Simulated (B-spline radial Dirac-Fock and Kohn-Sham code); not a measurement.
## Characteristic X-ray lines: Ds⁶⁷⁺

System: darmstadtium as Ds⁶⁷⁺ in the configuration [Kr] 4d7 (predicted ground configuration).

Input of the calculation (task.json; shells as n, l, electrons):

```json
{"items": [{
  "Z": 110,
  "q": 67,
  "cfg": [[1, 0, 2], [2, 0, 2], [2, 1, 6], [3, 0, 2], [3, 1, 6], [3, 2, 10], [4, 0, 2], [4, 1, 6], [4, 2, 7]],
  "A": 282,
  "rrms": 6.0522,
  "do": ["binding"]
}]}
```

Run with: `python xray_run.py task.json out`

Level of theory: multi-electron Dirac-Fock with separately optimised hole states, Breit and Lamb-shift corrections added in first order; a radial B-spline solver. A line energy is the difference of two single-hole energies; the list is a selection of electric-dipole transitions between resolved j subshells. Electron correlation is not included.

| line | energy (eV) | wavelength (Å) |
| --- | --- | --- |
| K-N3 | 180452.8 | 0.068707 |
| K-N2 | 179653.3 | 0.069013 |
| K-M3 | 174816.9 | 0.070922 |
| K-M2 | 172416.1 | 0.071910 |
| K-L3 | 155619.0 | 0.079672 |
| K-L2 | 145954.8 | 0.084947 |
| L1-N3 | 35567.3 | 0.34859 |
| L1-N2 | 34767.8 | 0.35661 |
| L2-N1 | 33464.9 | 0.37049 |
| L1-M3 | 29931.5 | 0.41423 |
| L1-M2 | 27530.7 | 0.45035 |
| L2-M1 | 25971.1 | 0.47739 |
| L3-N1 | 23800.7 | 0.52093 |
| L3-M5 | 20343.8 | 0.60945 |
| L3-M1 | 16306.9 | 0.76032 |
| M1-N3 | 8526.8 | 1.4541 |
| M1-N2 | 7727.3 | 1.6045 |
| M2-N1 | 7003.6 | 1.7703 |
| M3-N1 | 4602.8 | 2.6937 |
| M5-N3 | 4490.0 | 2.7614 |
